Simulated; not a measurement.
Problem. Name a neutral molecule of C, Cl, Ga, I and H with HOMO–LUMO gap (ωB97M-V/def2-TZVPP) between 10.00 and 10.30 eV and size of the dipole moment (B3LYP/def2-TZVPP) between 2.40 and 2.70 D (PBE0-D4/def2-TZVP geometry).

Solution. `[CH3][Ga]([Cl])[I]` (10.16 eV, 2.44 D). Other molecules can fit too; these were computed, each in one conformer that needn't be the lowest.

B3LYP here is the variant with VWN-RPA as its local correlation; programs differ in this.

Wall times of runs on this molecule (7 atoms): PBE0-D4/def2-TZVPP single point, 11 s; PBE0-D4/def2-TZVP vibrational analysis, 4.1 min. They ran on 2 threads (processor not recorded). The program was a development build.
